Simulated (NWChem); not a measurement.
System meant: AlNH5O2F; SMILES of its parts N.[OH][Al]([OH])[F]

NWChem input:

```
start job
memory heap 200 mb stack 900 mb global 1100 mb
geometry units angstroms noautoz
  Al     0.099841     0.018047    -0.247291
  F      1.741343     0.260751     0.117147
  O     -0.736301     1.397071    -0.896640
  H     -0.227488     2.117155    -1.298310
  O     -0.400142    -1.586718    -0.691599
  H     -0.249731    -1.925411    -1.586234
  N     -0.725969    -0.106814     1.591449
  H     -1.440543     0.623640     1.712553
  H     -0.034628    -0.020912     2.348127
  H     -1.176047    -1.031438     1.654825
end
basis spherical
  Al library def2-svp
  F library def2-svp
  O library def2-svp
  H library def2-svp
  N library def2-svp
end
dft
  xc pbe0
  iterations 4
  mulliken
end
task dft energy
```

End of the output:

```
    Atom       Charge   Shell Charges
 -----------   ------   -------------------------------------------------------
    1 Al  13    12.69   2.00  1.92  0.44  0.16  5.81  0.96  0.60  0.80
    2 F    9     9.28   1.98  1.01  0.78  3.21  2.30  0.00
    3 O    8     8.29   1.97  0.87  0.62  2.71  2.11  0.01
    4 H    1     0.92   0.56  0.18  0.19
    5 O    8     8.29   1.97  0.87  0.61  2.71  2.11  0.01
    6 H    1     0.92   0.56  0.18  0.19
    7 N    7     6.94   1.97  0.69  0.41  2.21  1.63  0.03
    8 H    1     0.89   0.58  0.19  0.12
    9 H    1     0.89   0.58  0.19  0.12
   10 H    1     0.89   0.58  0.19  0.12

 center of mass
 --------------
 x =   0.06770538 y =   0.07527496 z =  -0.04910249

 moments of inertia (a.u.)
 ------------------
         564.860414103240          -0.000000000000           0.000000000000
          -0.000000000000         531.174737181422          -0.000000000000
           0.000000000000          -0.000000000000         587.577597688962

     Multipole analysis of the density
     ---------------------------------

     L   x y z        total         alpha         beta         nuclear
     -   - - -        -----         -----         ----         -------
     0   0 0 0     -0.000000    -25.000000    -25.000000     50.000000

     1   1 0 0     -0.433951     -0.216975     -0.216975      0.000000
     1   0 1 0     -0.706662     -0.353331     -0.353331      0.000000
     1   0 0 1      1.131483      0.565741      0.565741     -0.000000

     2   2 0 0    -30.162338    -86.038104    -86.038104    141.913870
     2   1 1 0     -1.104896      2.614999      2.614999     -6.334894
     2   1 0 1     -2.138902      0.955816      0.955816     -4.050534
     2   0 2 0    -23.390168    -97.838035    -97.838035    172.285903
     2   0 1 1     -4.620656      1.293440      1.293440     -7.207535
     2   0 0 2    -17.063509    -84.746538    -84.746538    152.429567

 ------------------------------------------------------------------------
 dft energy failed                                                                                  0
 ------------------------------------------------------------------------
 ------------------------------------------------------------------------
  current input line :
    27: task dft energy
 ------------------------------------------------------------------------
 ------------------------------------------------------------------------
 This type of error is most commonly associated with calculations not reaching convergence criteria
 ------------------------------------------------------------------------
 For more information see the NWChem manual at https://nwchemgit.github.io

0:dft energy failed:Received an Error in Communication
```

**Question.** What is wrong, and how is it mended?

**Answer.** Convergence was not reached. Cause: the SCF was allowed too few iterations. This input runs:
```
start job
memory heap 200 mb stack 900 mb global 1100 mb
geometry units angstroms noautoz
  Al     0.099841     0.018047    -0.247291
  F      1.741343     0.260751     0.117147
  O     -0.736301     1.397071    -0.896640
  H     -0.227488     2.117155    -1.298310
  O     -0.400142    -1.586718    -0.691599
  H     -0.249731    -1.925411    -1.586234
  N     -0.725969    -0.106814     1.591449
  H     -1.440543     0.623640     1.712553
  H     -0.034628    -0.020912     2.348127
  H     -1.176047    -1.031438     1.654825
end
basis spherical
  Al library def2-svp
  F library def2-svp
  O library def2-svp
  H library def2-svp
  N library def2-svp
end
dft
  xc pbe0
  iterations 150
  mulliken
end
task dft energy
```
It converges to -549.96334 Ha (PBE0/def2-SVP).
